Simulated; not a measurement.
Charge is removed step by step from the 6s1/2 level of the americium ion Am+, starting from [Rn] 5f7 7s1. Calculated with a radial shooting solver on a logarithmic mesh with Libxc functionals: Dirac Kohn-Sham, PBEsol, spin-unpolarised, spherical densities, finite nucleus; open shells fill j = l - 1/2 first; Fermi nuclear charge, rms radius 5.9048 fm.

| removed (e) | E - E(0) (eV) | eigenvalue (eV) | E minus straight line (eV) |
|---|---|---|---|
| 0 | 0.000 | -56.547 | 0.000 |
| 0.25 | 14.495 | -59.436 | -1.126 |
| 0.5 | 29.727 | -62.428 | -1.517 |
| 0.75 | 45.717 | -65.508 | -1.148 |
| 1 | 62.487 | -68.662 | 0.000 |

Removing the whole electron costs 62.487 eV by Delta-SCF, against 56.547 eV from minus the eigenvalue at the starting occupation. Slater's transition state (half an electron removed) gives 62.428 eV. Integrating minus the eigenvalue over the occupation (Janak's theorem) gives 62.487 eV. The mean slope of the eigenvalue, de/dn, is 12.1 eV per electron.

Timing: 5 timed runs behind this took 0.18 to 0.2 s of wall time each (median 0.19 s), on one thread (processor not recorded).
